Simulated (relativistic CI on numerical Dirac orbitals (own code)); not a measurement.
Line list: Electric-dipole lines, Sg⁵⁶⁺

Method of calculation: Dirac-Coulomb-Breit CI, separate exchange-only KLI orbitals for each configuration, model QED, unscaled Slater integrals (own radial code, finite nucleus).

Configuration list (outside the closed core [Ar] 3d10): 4s²4p⁶4d¹⁰4f⁴, 4s²4p⁶4d¹⁰4f³5s, 4s²4p⁵4d¹⁰4f⁵, 4s²4p⁶4d¹⁰4f²5s², 4s4p⁶4d¹⁰4f⁵, 4s²4p⁶4d¹⁰4f²5s5p, 4s²4p⁶4d¹⁰4f³5d, 4s²4p⁶4d⁹4f³5s², 4s²4p⁶4d¹⁰4f²5p², 4s²4p⁶4d¹⁰4f³6s. Levels of other configurations are missing.

```
λ vac (nm)                   Lower                       Upper   A (s⁻¹)  log gf  S velocity/length
    1.8589   4s²4p⁶4d¹⁰4f⁴ ³F2 [2]  4s²4p⁶4d¹⁰4f³5s ³D°1 [137]  3.75e+07   -5.23               2.64
    1.8590   4s²4p⁶4d¹⁰4f⁴ ³F2 [2]  4s²4p⁶4d¹⁰4f³5s ³D°2 [136]  2.05e+07   -5.28               2.62
    1.8608   4s²4p⁶4d¹⁰4f⁴ ³H4 [1]  4s²4p⁶4d¹⁰4f³5s ³G°3 [125]  2.17e+07   -5.10               2.63
    1.8625   4s²4p⁶4d¹⁰4f⁴ ³H4 [1]  4s²4p⁶4d¹⁰4f³5s ¹G°4 [122]  1.20e+07   -5.25               2.66
    1.8675   4s²4p⁶4d¹⁰4f⁴ ³K6 [7]  4s²4p⁶4d¹⁰4f³5s ¹H°5 [150]  2.45e+07   -4.85               2.66
    1.8757   4s²4p⁶4d¹⁰4f⁴ ³H4 [1]  4s²4p⁶4d¹⁰4f³5s ⁵I°4 [116]  8.61e+06   -5.39               2.66
    1.9208  4s²4p⁶4d¹⁰4f⁴ ³F4 [15]  4s²4p⁶4d¹⁰4f³5s ⁵D°4 [142]  2.31e+07   -4.94               2.77
    1.9349   4s²4p⁶4d¹⁰4f⁴ ⁵F1 [6]  4s²4p⁶4d¹⁰4f³5s ³D°1 [137]  3.90e+07   -5.18               2.84
    1.9444   4s²4p⁶4d¹⁰4f⁴ ³G3 [9]  4s²4p⁶4d¹⁰4f³5s ⁵D°3 [134]  2.19e+07   -5.06               2.88
    1.9482  4s²4p⁶4d¹⁰4f⁴ ³F3 [20]  4s²4p⁶4d¹⁰4f³5s ³D°3 [143]  3.65e+07   -4.84               2.85
    1.9516   4s²4p⁶4d¹⁰4f⁴ ³F2 [2]  4s²4p⁶4d¹⁰4f³5s ³F°3 [113]  2.26e+07   -5.04               2.87
    1.9553   4s²4p⁶4d¹⁰4f⁴ ⁵I4 [5]  4s²4p⁶4d¹⁰4f³5s ¹G°4 [122]  1.29e+07   -5.18               2.93
    1.9574  4s²4p⁶4d¹⁰4f⁴ ³M8 [10]  4s²4p⁶4d¹⁰4f³5s ³K°8 [126]  1.71e+07   -4.78               2.90
    1.9614  4s²4p⁶4d¹⁰4f⁴ ³I5 [14]  4s²4p⁶4d¹⁰4f³5s ³I°5 [135]  1.83e+07   -4.93               2.93
    1.9641  4s²4p⁶4d¹⁰4f⁴ ³F4 [15]  4s²4p⁶4d¹⁰4f³5s ³G°5 [138]  4.03e+07   -4.59               2.95
    1.9716   4s²4p⁶4d¹⁰4f⁴ ³F2 [2]  4s²4p⁶4d¹⁰4f³5s ³D°2 [111]  2.04e+07   -5.23               2.99
    1.9825  4s²4p⁶4d¹⁰4f⁴ ³G4 [17]  4s²4p⁶4d¹⁰4f³5s ³H°4 [139]  2.80e+07   -4.83               2.96
    1.9827  4s²4p⁶4d¹⁰4f⁴ ¹L8 [51]  4s²4p⁶4d¹⁰4f³5s ¹L°8 [165]  3.35e+07   -4.47               2.98
    1.9844  4s²4p⁶4d¹⁰4f⁴ ³F4 [15]  4s²4p⁶4d¹⁰4f³5s ⁵G°3 [129]  3.61e+07   -4.83               3.02
    2.0772  4s²4p⁶4d¹⁰4f⁴ ³F4 [15]  4s²4p⁶4d¹⁰4f³5s ³F°3 [113]  2.30e+07   -4.98               3.36
```

Terms are leading LS components. Brackets give the number of a level in order of energy, since labels repeat. The list gives strong lines, with weight on those to low levels, among the lowest 200 of 2929 levels, so that lines to higher ones, which can be the strongest, are missing. Levels whose partners in the same complex of configurations lie outside the list can be far off, and so can their lines. Rates are taken at the computed energies, electric ones in the length gauge. A velocity-to-length ratio far from 1 marks an uncertain rate.

At this charge energies of transitions that change n are usually good to better than 1 %, and those within a shell (Δn = 0) to a few per cent.

LS names give the leading component of a level, which can be under half, so a name can repeat, a term be missing and a line seem to break the LS rules.

Timing: the run behind this needed 3 s on one thread (processor not recorded).
